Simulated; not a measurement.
Input file:

```yaml
crystal:
  periodic: [false, false, false]
  atoms:
    - { symbol: Ge, position_ang: [0.0, 0.0, 0.0] }
    - { symbol: Ge, position_ang: [0.0, 0.0, 2.75] }
    - { symbol: H, position_ang: [-1.3958, -0.4318, 3.2674] }
    - { symbol: H, position_ang: [1.0719, -0.9929, 3.2674] }
    - { symbol: H, position_ang: [0.324, 1.4247, 3.2674] }
    - { symbol: Cl, position_ang: [2.0935, 0.0, -0.7393] }
    - { symbol: Cl, position_ang: [-1.0456, 1.8115, -0.7393] }
    - { symbol: Cl, position_ang: [-1.0456, -1.8115, -0.7393] }
    - { symbol: F, position_ang: [1.0384, 1.566, 0.6243] }
    - { symbol: H, position_ang: [0.8108, 1.2227, 1.7619] }
basis:
  gaussian: { orbitals: def2-SVP }
hamiltonian:
  xc: pbe
relax:
  f_tol: 0.15
  max_steps: 25
  restrain:
    - { distance: [0, 8], at: 1.68, k: 30.0 }
    - { distance: [9, 1], at: 1.55, k: 30.0 }
    - { distance: [0, 1], at: 3.6, k: 30.0 }
    - { distance: [9, 8], at: 2.12, k: 30.0 }
output:
  orbitals: {}
```

Command:

```bash
$ dft run input.yaml --threads 4 --pin off --max-ram 5120MiB --backend cpu --events-out ev --progress --plain --runs-dir out
```

Hardware: 4 threads of Arm Neoverse V2 (shared host).

Q: Roughly how long does this run take, and how much memory?

A: 33 s, with a peak of 0.25 GiB, for 16 ionic steps.
